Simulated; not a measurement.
Isolated molecules relaxed with PBE0-D4/def2-TZVP; ΔE leaves out vibrations. CBS: MP2 limit from def2 TZ/QZ plus the TZ coupled-cluster correction, frozen cores. DFT in def2-TZVPP. HSE06 is defined as in plane-wave codes. One conformer a species, not always the lowest.

Consider the substitution at a C–C bond: `BNCC` + `CC(O)F` → `COC(C)F` + `BNC`.

```json
{"level": "revPBE-D4", "ΔE (kJ/mol)": "47.0", "difference from CCSD(T)/CBS": "-3.0"}
{"level": "PBE0-D4", "ΔE (kJ/mol)": "49.0", "difference from CCSD(T)/CBS": "-1.0"}
{"level": "HSE06-D4", "ΔE (kJ/mol)": "49.0", "difference from CCSD(T)/CBS": "-1.0"}
{"level": "BHLYP-D4", "ΔE (kJ/mol)": "44.2", "difference from CCSD(T)/CBS": "-5.8"}
{"level": "CAM-B3LYP-D4", "ΔE (kJ/mol)": "43.3", "difference from CCSD(T)/CBS": "-6.7"}
{"level": "CAM-B3LYP", "ΔE (kJ/mol)": "43.0", "difference from CCSD(T)/CBS": "-7.0"}
{"level": "HF/def2-SVP", "ΔE (kJ/mol)": "37.9", "difference from CCSD(T)/CBS": "-12.1"}
{"level": "CCSD/def2-TZVPP", "ΔE (kJ/mol)": "48.0", "difference from CCSD(T)/CBS": "-2.0"}
{"level": "MP2/def2-QZVPP", "ΔE (kJ/mol)": "53.5", "difference from CCSD(T)/CBS": "3.5"}
{"level": "MP2/CBS(def2)", "ΔE (kJ/mol)": "54.5", "difference from CCSD(T)/CBS": "4.5"}
{"level": "CCSD(T)/CBS", "ΔE (kJ/mol)": "50.0", "difference from CCSD(T)/CBS": "0"}
```

Largest T1 diagnostic among the species: 0.012.

Leaving LDA and LC-ωPBE aside and taking each functional with its dispersion term where it has one, the values, not all of them listed here, spread over 9.6 kJ/mol, from BLYP-D4 to PBE-QIDH. At CCSD(T), def2-SVP lies −6.1 kJ/mol from the extrapolated value and def2-TZVPP −2.1 kJ/mol. In def2-TZVPP, CCSD(T) changes the Hartree–Fock value by +6.5 kJ/mol (the triples alone add −0.1 kJ/mol) and MP2 changes it by +11.0 kJ/mol.

CCSD(T)/CBS has its own doubt, a few kJ/mol and more with outer-core shells, so smaller differences from it don't rank the levels.

Wall times of runs on species here (9 to 12 atoms): revPBE-D4/def2-TZVPP single point (4 runs), 0.75 to 7.5 s each; PBE0-D4/def2-TZVPP single point (4 runs), 0.85 to 10 s each; HSE06-D4/def2-TZVPP single point (2 runs), 3.1 to 3.6 s each; B3LYP-D4/def2-TZVPP single point (4 runs), 1.1 to 9.6 s each; PBE0-D4/def2-TZVP relaxation (4 runs), 4.7 to 64 s each; PBE0-D4/def2-TZVP vibrational analysis (4 runs), 28 s to 3.9 min each. They ran on 2 to 4 threads of Arm Neoverse V2 or Intel Xeon at 2.5 GHz (where recorded). Some hosts were shared, and the program was a development build.
